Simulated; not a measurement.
Input:
A basis named .json is the Basis Set Exchange file of that set.

Input:
```yaml
crystal:
  periodic: [false, false, false]
  atoms:
    - {symbol: Cu, position_ang: [0.00000000, 0.00000000, 0.00000000]}
    - {symbol: Cl, position_ang: [0.00000000, 0.00000000, 2.07967726]}
    - {symbol: Cl, position_ang: [-0.00000000, -0.00000000, -2.07967726]}
basis:
  gaussian:
    orbitals: def2-TZVPPD.json
    fitting: {mean_field: def2-universal-jkfit, correlation: def2-TZVPPD-RIFIT.json}
magnetization: {spin_polarized: true, initial_magnetization: 1}
correlation: {method: mp2, electrons: outside_noble_gas}
```

Question: Predict the final energy.

Answer: -2558.86449 Eh (RI-MP2/def2-TZVPPD). The basis has 169 functions.

The spin state (doublet) was set by rule; other spins were not relaxed. The energy is built on the lowest UHF solution found, which has its unpaired electron in a σg orbital (²Σg⁺); the known ground state of linear CuCl₂ is ²Πg.
